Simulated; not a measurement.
Ideal-gas functions of `[NH2][Y]([F])[F]` at 800 K and 1 bar, from a frequency run at PBE0-D4/def2-TZVP.

Molar mass 142.93 g/mol, point group C2v (symmetry number 2), electronic degeneracy 1, moments of inertia 112.579, 120.558, 233.137 u Å². Harmonic wavenumbers (cm⁻¹, unscaled): 50, 126, 137, 361, 437, 555, 560, 584, 589, 1558, 3535, 3618.

Use S(trans) = R[1.5 ln M + 2.5 ln T − 1.1517]; rotational temperatures θ = 24.2544 K / I; S(rot) = R[ln(√π/σ · √(T³/θAθBθC)) + 1.5]; for each mode x = 1.438777 ν̃/T, S = R[x/(eˣ − 1) − ln(1 − e⁻ˣ)] and H = RT x/(eˣ − 1); 1 cm⁻¹ = 0.0119627 kJ/mol; R = 8.31446 J/(mol·K).

Task: By hand: the entropy, in J/(mol·K).

Result: Translation 191.3. Rotation: θ = 0.2154, 0.2012, 0.104 K, giving 117.3. Vibration, mode by mode: 28.35, 20.68, 19.98, 12.05, 10.53, 8.67, 8.60, 8.28, 8.21, 2.03, 0.11, 0.09, in all 127.6. Electronic 0.0. Sum 436.2 J/(mol·K).

Task: By hand: H − E and G − E in kJ/mol, counted from the electronic energy.

Result: Zero-point energy ½ × 12110 × 0.0119627 = 72.4; thermal vibration 43.8; translation, rotation and pV give 4 RT = 26.6. H − E = 142.8 kJ/mol, and G − E = 142.8 − 800 × 436.2/1000 = -206.2 kJ/mol.

Vibration gives 29 % of the entropy, 69.0 J/(mol·K) of it from the modes under 150 cm⁻¹: soft modes count most, and the harmonic formula is weakest for them. The sum counts one conformer and one mirror image; others add a mixing term.

Wall times of runs on this molecule (6 atoms): PBE0-D4/def2-TZVP relaxation, 8.5 s; PBE0-D4/def2-TZVP vibrational analysis, 36 s. They ran on 4 threads of Arm Neoverse V1. The hosts were shared with other jobs. The program was a development build.
